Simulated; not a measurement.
The oxygen ion O4+, 4 electrons, occupied as [He] 2s1.5 2p0.5 (fractional occupations, a model configuration). Method: scalar-relativistic Kohn-Sham, PBE, spin-polarised, spherical densities, point nucleus; open shells are filled with parallel spins first; computed with a radial shooting solver on a logarithmic mesh with Libxc functionals.

Normalised radial functions P(r) = r R(r), r in bohr:

r,1s down,2s down,2p down
0.007665,0.3137,0.0897,0.0013
0.009287,0.3750,0.1073,0.0019
0.01134,0.4504,0.1288,0.0027
0.01385,0.5390,0.1540,0.0040
0.01692,0.6421,0.1834,0.0059
0.0205,0.7558,0.2157,0.0086
0.02504,0.8899,0.2536,0.0126
0.03059,1.0396,0.2956,0.0184
0.03736,1.2027,0.3407,0.0266
0.04527,1.3680,0.3856,0.0379
0.05529,1.5427,0.4314,0.0544
0.06753,1.7101,0.4721,0.0774
0.08183,1.8511,0.5013,0.1075
0.09995,1.9613,0.5141,0.1498
0.1221,2.0160,0.5001,0.2060
0.1491,1.9976,0.4493,0.2785
0.1807,1.8995,0.3572,0.3654
0.2207,1.7107,0.2094,0.4742
0.2695,1.4450,0.0079,0.5988
0.3292,1.1298,-0.2386,0.7325
0.3989,0.8171,-0.4979,0.8579
0.4872,0.5220,-0.7581,0.9677
0.595,0.2912,-0.9658,1.0357
0.7268,0.1379,-1.0777,1.0412
0.8806,0.0558,-1.0654,0.9722
1.076,0.0171,-0.9286,0.8252
1.314,0.0039,-0.7044,0.6265
1.592,0.0007,-0.4662,0.4244
1.944,0.0001,-0.2528,0.2411
2.375,0.0000,-0.1095,0.1120
2.9,0.0000,-0.0362,0.0407

1s down: eigenvalue -618.44 eV, 0 radial nodes, <r> = 0.199 bohr, 90 % of the charge inside 0.355 bohr. 2s down: eigenvalue -99.757 eV, 1 radial node at r = 0.271 bohr, <r> = 0.939 bohr, 90 % of the charge inside 1.45 bohr. 2p down (empty): eigenvalue -86.390 eV, 0 radial nodes, <r> = 0.860 bohr, 90 % of the charge inside 1.40 bohr.

The calculation behind this took 0.06 s on one thread (processor not recorded).
